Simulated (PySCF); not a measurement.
C₅H₈NO (doublet state).
Structure used (GFN2-xTB), in Å, numbered top down from 1:
```xyz
15
C5H8NO angstrom
N      2.0984   -0.1518    0.1278
C      0.7884   -0.2736   -0.3621
C     -0.1927   -1.1390    0.3713
C     -1.3525   -0.2026    0.7343
C     -1.2595    0.9671   -0.2212
O     -2.1138    1.7920   -0.4053
C      0.0992    0.9368   -0.9007
H      2.5089   -1.0314    0.4095
H      2.7110    0.3723   -0.4817
H      0.2565   -1.6076    1.2482
H     -0.5625   -1.9405   -0.2797
H     -2.3351   -0.6705    0.6860
H     -1.2259    0.2004    1.7420
H     -0.0672    0.8901   -1.9845
H      0.6423    1.8663   -0.7059
```

The hyperfine couplings belong to this conformer and change with its torsions.

As a line formula: `C1[C](N)CCC1=O` [radical].

Level of theory: UKS B3LYP, pcH-1 on C H N O, non-relativistic, mean-field spin-orbit, GIAO (PySCF 2.14.0). One conformer (not necessarily the lowest) at the GFN2-xTB geometry, without solvent, vibrations or thermal averaging. The geometry wasn't refined by DFT: couplings that depend on bond lengths, twists or pyramidal angles can differ widely from those at the functional's own minimum. The SCF solution wasn't tested for stability.

The isotropic 1H couplings, averaged over equivalent nuclei, are +68.7, +51.7, +9.6, +0.8 MHz. Assign them to H8/H9; H10/H11; H12/H13; H14/H15.

| site | a_iso (MHz) | ρ(0) (bohr⁻³) | position | distance from C2 (Å) | bound to | spin population there | largest \|T\| (MHz) |
| --- | --- | --- | --- | --- | --- | --- | --- |
| H8/H9 | +9.6 | +0.0021 | β, 2 bonds from C2, on N1 of spin population +0.15 | 2.03 | N1 | +0.15 | 18.5 |
| H10/H11 | +51.7 | +0.0116 | β, 2 bonds from C2 | 2.15 | C3 | -0.06 | 8.8 |
| H12/H13 | +0.8 | +0.0002 | γ, 3 bonds from C2 | 3.13 | C4 | +0.03 | 4.1 |
| H14/H15 | +68.7 | +0.0154 | β, 2 bonds from C2 | 2.17 | C7 | -0.06 | 8.6 |

ρ(0) is the spin density at the nucleus and T the dipolar tensor; entries for several nuclei are means. The largest Mulliken spin populations are on C2 (+0.82), N1 (+0.15) and C3 (-0.06). The angles at C2 add up to 348.4°, so it is slightly pyramidal.

Means are taken over nuclei equivalent by connectivity, which assumes that they swap fast. The 1H value of +51.7 MHz is a mean of couplings from 16.5 to 86.9 MHz in this one geometry, not an average over conformers. The 1H value of +68.7 MHz is a mean of couplings from 40.9 to 96.5 MHz in this one geometry, not an average over conformers.

The PySCF run behind this (15 atoms in its input) needed 54 s on one thread of Arm Neoverse V1, with a peak memory of 1 GiB. The host was shared with other jobs, which can slow a run.
